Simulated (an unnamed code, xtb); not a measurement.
Relative energy of two structures of CH2F2GeSi

We compare a, a singlet given by its coordinates, with b, a singlet given by its coordinates. Both are isolated molecules in the gas phase, relaxed with B3LYP-D3(BJ)/def2-SVP.

a (Å):

```xyz
7

C     1.5889   -1.5180    1.5925
F    -0.9242   -0.9326    0.2588
F    -0.4337   -3.2562    1.3336
Ge    2.3141   -3.1710    1.4172
Si   -0.2171   -1.6307    1.5410
H     2.1377   -0.5770    1.7171
H    -1.0161   -1.2156    2.7141
```

Close contacts (Å): C1–Ge4 1.81, C1–Si5 1.81, F2–Si5 1.62, F3–Si5 1.65, Ge4–Si5 2.97, C1–H6 1.10, Si5–H7 1.48.

b (Å):

```xyz
7

C     0.8995   -1.9153    2.3116
F     0.5335   -0.1537    0.0063
F    -1.5414   -1.5831    0.6967
Ge    1.6382   -3.3560    0.9054
Si    0.0812   -1.5356    0.7315
H     1.6286   -1.3135    2.8718
H     0.2715   -2.4995    3.0111
```

Close contacts (Å): C1–Ge4 2.14, C1–Si5 1.82, F2–Si5 1.62, F3–Si5 1.62, Ge4–Si5 2.40, C1–H6 1.10, C1–H7 1.11.

Quicker runs give these differences E(b) − E(a): GFN2-xTB +14.4 kcal/mol; HF/STO-3G +1.7 kcal/mol (at GFN2-xTB geometries); r2SCAN-D4/def2-SVP +17.6 kcal/mol (at GFN2-xTB geometries).

Q: Estimate E(b) − E(a) at the level CCSD(T)/def2-SVP + ΔMP2/def2-TZVPP.

A: Calculated at CCSD(T)/def2-SVP + ΔMP2/def2-TZVPP: E(b) − E(a) = +16.7 kcal/mol, so structure a lies lower.

The same difference at several levels:

```csv
level,geometry,E(b) − E(a) (kcal/mol),departure from the last row (kcal/mol),"job, with rough time for the two"
GFN2-xTB,GFN2-xTB,+14.4,−2.4,optimisation
HF/STO-3G,GFN2-xTB,+1.7,−15.1,"single point, 3.4 s"
r2SCAN-D4/def2-SVP,GFN2-xTB,+17.6,+0.9,"single point, 13 s"
B3LYP-D3(BJ)/def2-SVP,B3LYP-D3(BJ)/def2-SVP,+16.6,−0.2,"optimisation, 4.2 min"
HF/def2-SVP,B3LYP-D3(BJ)/def2-SVP,+21.1,+4.4,part of the CCSD(T) run
MP2/def2-SVP,B3LYP-D3(BJ)/def2-SVP,+21.7,+5.0,part of the CCSD(T) run
CCSD(T)/def2-SVP,B3LYP-D3(BJ)/def2-SVP,+20.4,+3.6,single point
CCSD(T)/def2-SVP + ΔMP2/def2-TZVPP,B3LYP-D3(BJ)/def2-SVP,+16.7,,"single point, 1.9 min"
```

None of the levels shown reverses the order. The largest departure from CCSD(T)/def2-SVP + ΔMP2/def2-TZVPP is that of HF/STO-3G, 15.1 kcal/mol. The last row adds to CCSD(T) the change of the MP2 difference between the two basis sets, here −3.6 kcal/mol, a large step that makes the value less sure.

With harmonic frequencies from B3LYP-D3(BJ)/def2-SVP (ideal gas, rigid rotor, one conformer each, 298.15 K, 1 atm): the zero-point term adds +0.5 kcal/mol; ΔH is +17.5 and ΔG +17.1 kcal/mol.

The correlated steps freeze 17 core orbitals; the filled d shell of Ge is correlated, in a basis made for valence electrons. Codes used: unnamed code, xtb 6.7.1; the last row on 2 threads of AMD EPYC (Zen 3) on a shared host.
